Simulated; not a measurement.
Reactions of AlFH7NSi2 (`[NH2][AlH][SiH](F)[SiH3]`).

Isolated molecules relaxed with PBE0-D4/def2-TZVP; ΔE leaves out vibrations. CBS: MP2 limit from def2 TZ/QZ plus the TZ coupled-cluster correction, frozen cores. This one scheme is used for every species. Each species was taken in one conformer, which may not be the lowest. Close contacts that the SMILES don't draw, and that count in the energies: Cl···Al 2.70 Å in `[NH2][AlH][CH2]Cl`.

Task: Order these by ΔE at CCSD(T)/CBS, lowest first. (An estimate is asked.)
A. `[NH2][AlH][SiH](F)[SiH3]` + `N=CCl` → `F[SiH]([SiH3])Cl` + `N=[CH][AlH][NH2]`
B. `[NH2][AlH][SiH](F)[SiH3]` + `O[SiH2][SiH3]` → `[NH2][AlH][O][SiH2][SiH3]` + `F[SiH2][SiH3]`
C. `[NH2][AlH][SiH](F)[SiH3]` + `C#CC[SiH3]` → `C#[C][AlH][NH2]` + `F[SiH]([SiH3])C[SiH3]`
D. `[NH2][AlH][SiH](F)[SiH3]` + `CC(O)[SiH3]` → `C[CH]([SiH3])[AlH][NH2]` + `O[SiH](F)[SiH3]`
E. `[NH2][AlH][SiH](F)[SiH3]` + silanol → `[NH2][AlH][SiH3]` + `O[SiH](F)[SiH3]`
F. `[NH2][AlH][SiH](F)[SiH3]` + `FCCl` → `F[SiH](F)[SiH3]` + `[NH2][AlH][CH2]Cl`
G. `[NH2][AlH][SiH](F)[SiH3]` + H₂ → `[NH2][AlH2]` + `F[SiH2][SiH3]`
H. `[NH2][AlH][SiH](F)[SiH3]` + `CNC[SiH2]Cl` → `CN[CH2][AlH][NH2]` + `F[SiH]([SiH3])[SiH2]Cl`

Result: F (-55.1 kcal/mol), D (-49.3 kcal/mol), B (-39.0 kcal/mol), A (-32.3 kcal/mol), C (-24.5 kcal/mol), E (-7.3 kcal/mol), G (-3.9 kcal/mol), H (+2.8 kcal/mol).

Largest T1 diagnostic: 0.013, for `[NH2][AlH][SiH](F)[SiH3]`.

Wall-clock times of runs on species here (2 to 15 atoms): PBE0-D4/def2-TZVP relaxation (22 runs), 0.15 s to 7.6 min each on 2 to 4 threads, plus one NVIDIA H100 GPU for one of the runs; PBE0-D4/def2-TZVP vibrational analysis (16 runs), 0.15 s to 5 min each on 2 to 4 threads. They ran on various AMD EPYC, Arm Neoverse and Intel Xeon processors (where recorded). Some hosts and some GPUs were shared, and the program was a development build.
